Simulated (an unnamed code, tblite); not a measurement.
Cost and result up the ladder for `FC(F)(F)c1ccc(-c2ccc(-c3ccc(C(F)(F)F)nc3)nc2)nc1` (35 atoms). Total charge 0; singlet. Geometry: PBE-D4/def2-SVP.

```xyz
35

F     5.059   -5.028   -3.036
C     5.047   -4.593   -1.754
F     4.934   -5.687   -0.961
F     6.251   -4.034   -1.494
C     3.921   -3.621   -1.508
C     2.749   -3.651   -2.279
C     1.719   -2.759   -1.976
C     1.882   -1.850   -0.904
C     0.830   -0.879   -0.520
C    -0.344   -0.661   -1.269
C    -1.285    0.270   -0.829
C    -1.047    0.983    0.368
C    -2.002    1.985    0.905
C    -3.228    2.299    0.287
C    -4.070    3.256    0.866
C    -3.649    3.870    2.055
C    -4.507    4.916    2.751
F    -4.853    4.516    3.992
F    -5.652    5.151    2.061
F    -3.851    6.089    2.865
N    -2.487    3.591    2.665
C    -1.692    2.677    2.104
N     0.081    0.781    1.087
C     0.976   -0.106    0.659
N     3.016   -1.830   -0.167
C     3.998   -2.682   -0.461
H     2.651   -4.365   -3.110
H     0.793   -2.778   -2.566
H    -0.529   -1.206   -2.207
H    -2.195    0.440   -1.420
H    -3.540    1.804   -0.644
H    -5.032    3.522    0.409
H    -0.738    2.449    2.607
H     1.886   -0.246    1.266
H     4.909   -2.623    0.160
```

The unnamed code on 2 threads of AMD EPYC 7R13 on a shared host and a share (18 GiB) of an NVIDIA H100 80GB HBM3; xTB runs through tblite. Times are rough, summed over both states, and most runs start from the orbitals of an earlier one. PBE0-D4/def2-TZVP serves as the yardstick here, not as an exact answer. The other state is a doublet.

The xTB rows come from tblite. Single mean-field runs in def2-TZVP are fitted with def2-universal-jkfit. HOMO above LUMO, or a gap near zero within one spin, warns that the state may not be the lowest or that an electron is smeared out.

Raw xTB energies of ions are shifted by several eV.

| level | functions | wall time | vertical IE (eV) | difference from PBE0-D4/def2-TZVP (eV) | remarks |
| --- | --- | --- | --- | --- | --- |
| GFN2-xTB | 113 | – | 12.85 | 4.42 | – |
| GFN1-xTB | 122 | – | 13.95 | 5.52 | – |
| PBE0-D4/def2-TZVP | 860 | 25 s | 8.43 | 0.00 | – |
| PBE-D4/def2-TZVP | 860 | 25 s | 8.15 | -0.28 | gap within one spin near zero (+1 doublet) |
